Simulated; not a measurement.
Reaction (ligand exchange at a B–O bond): `CCBO[SiH3]` + H₂Se → `CCB[SeH]` + `O[SiH3]`

Program: an electronic-structure code. Geometries: PBE0-D4/def2-TZVP. ΔE: electronic, gas phase. CCSD(T)/CBS adds triple-zeta CCSD(T) − MP2 to the extrapolated MP2 energy (def2 sets, frozen cores). DFT in def2-TZVPP. B3LYP here is the variant with VWN-RPA as its local correlation; programs differ in this. For Se outer-core shells are correlated without core-valence functions, which leaves a few kJ/mol of doubt a bond. Scalar relativity is left out up to krypton. One conformer a species, not always the lowest.

```
             level  ΔE (kcal/mol)  difference from CCSD(T)/CBS
            PBE-D4           10.2                         -1.3
          B3LYP-D4           13.6                          2.1
           ωB97X-V           13.3                          1.8
           ωB97M-V           13.4                          1.9
             B3LYP           13.8                          2.3
     HF/def2-TZVPP           16.8                          5.3
SCS-MP2/def2-TZVPP           12.2                          0.7
   CCSD/def2-TZVPP           12.8                          1.3
CCSD(T)/def2-TZVPP           12.0                          0.5
     HF/def2-QZVPP           17.2                          5.7
       CCSD(T)/CBS           11.5                            0
```

Largest T1 diagnostic among the species: 0.011.

In def2-TZVPP, CCSD(T) changes the Hartree–Fock value by −4.7 kcal/mol (the triples alone add −0.8 kcal/mol) and MP2 changes it by −6.0 kcal/mol. From PBE to PBE0 (25 % exact exchange), in def2-TZVPP and without D4, ΔE moves by +0.8 kcal/mol.

CCSD(T)/CBS has its own doubt, a few kJ/mol and more with outer-core shells, so smaller differences from it don't rank the levels.

Wall times of runs on species here (3 to 14 atoms): PBE-D4/def2-TZVPP single point (4 runs), 0.8 to 3.2 s each; B97M-V/def2-TZVPP single point (3 runs), 2.3 to 11 s each; PBE0-D4/def2-TZVP relaxation (4 runs), 3.7 to 74 s each; CCSD(T)/def2-TZVPP single point (4 runs), 1.4 s to 5.4 min each. They ran on 2 to 4 threads of AMD EPYC 7R13 or Arm Neoverse V1 (where recorded). Some hosts were shared, so the times are rough. The program was a development build.
